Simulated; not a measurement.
Someone proposes this structure and relaxes it. H7NSi3 (intended: SMILES N1[SiH2][SiH2][SiH2]1), H7 moved onto Si3.

```xyz
11

N     -1.6652     0.2984     0.3290
Si    -0.5198     1.6781     0.1714
Si     1.1510     0.3875    -0.4939
Si    -0.5415    -1.0073    -0.1937
H     -1.8274     0.1606     1.3515
H     -0.2571     2.3016     1.4771
H      1.2261    -1.0677    -0.6883
H      1.5051     0.5769    -1.9083
H      2.2099     0.2417     0.5156
H     -0.9896    -1.6091    -1.4580
H     -0.2916    -1.9607     0.8976
```
Charge 0, spin multiplicity 1.

The numbers are results of PBE0/def2-TZVP, restricted, not measurements.

After 31 energy evaluations the energy has fallen by 68.1 kcal/mol and it rearranges. Against the start: No longer counted as bonds: Si2–Si3 (2.21 → 3.60 Å). The end point (Cs): minimum.

Final geometry:
Bond lengths (Å): N1–Si2 1.719, N1–Si4 1.751, N1–H5 1.012, Si2–H6 1.533, Si3–Si4 2.345, Si3–H7 1.492, Si3–H8 1.485, Si3–H9 1.485, Si4–H10 1.491, Si4–H11 1.491; angles (°): Si2–N1–Si4 123.4, Si2–N1–H5 120.1, Si4–N1–H5 116.6, N1–Si2–H6 96.0, Si4–Si3–H7 105.8, Si4–Si3–H8 112.1, Si4–Si3–H9 112.1, H7–Si3–H8 108.3, H7–Si3–H9 108.4, H8–Si3–H9 109.9, N1–Si4–Si3 110.4, N1–Si4–H10 109.9, N1–Si4–H11 109.9, Si3–Si4–H10 109.9, Si3–Si4–H11 109.9, H10–Si4–H11 106.7.

Another start of this set ends 27.4 kcal/mol lower at this level (the intended structure, SMILES N1[SiH2][SiH2][SiH2]1; C2v). On the way the run lingered on a plateau 16.6 kcal/mol above its end. Bonds are judged by distance (1.2 times the sum of covalent radii, 1.32 for bridging hydrogen, 1.5 where pieces are held stiffly; atoms across a flat four-ring of two O, N, S or halogen bridges, and doubly bridged s-block atoms, are not joined).

The first relaxation and Hessian took around 8 core-minutes (rough).
